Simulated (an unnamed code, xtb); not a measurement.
**Isomers of C4H3F3O in order of energy**

3 gas-phase structures of C4H3F3O, from a drawn sample of its isomers (lower ones may exist). Each was relaxed with GFN2-xTB; where two conformers were screened, the lower at r2SCAN-D4/def2-SVP is listed:

A. `O=C/C=C/C(F)(F)F`, a singlet
B. `O=C/C=C\C(F)(F)F`, a singlet
C. `C=C(C=O)C(F)(F)F`, a singlet

Question: Make a reasoned guess at their ranking by r2SCAN-D4/def2-SVP single-point energy.

Answer: Calculated order at r2SCAN-D4/def2-SVP: A (0.000), C (0.016), B (0.145) eV. Less than 1 kcal/mol parts A and C, so the order within that pair means little.

Energies above the lowest of each column, in eV; the last columns are at PBE-D3(BJ)/def2-SVP geometries:

```
structure  GFN2-xTB  HF/STO-3G  r2SCAN-D4/def2-SVP  PBE-D3(BJ)/def2-SVP  CCSD(T)/def2-SVP + ΔMP2/def2-TZVPP
        A     0.000      0.000               0.000                0.000                               0.000
        C     0.052      0.025               0.016                0.043                               0.040
        B     0.056      0.072               0.145                0.144                               0.137
```

Every level run on A puts it lowest or level with the lowest. Flexible structures stand in one conformer each, not always the lowest. ΔMP2 is the change of the MP2 energy from the smaller to the larger basis.

Programs: unnamed code, xtb 6.7.1.

Wall-clock times with 11 atoms in the input: unnamed code (15 runs), 1.5 s to 2.1 min each. They ran on 2 threads of AMD EPYC (Zen 3). Each time covers all that its run computed. The hosts were shared, so the times are rough. The unnamed code was a development build.
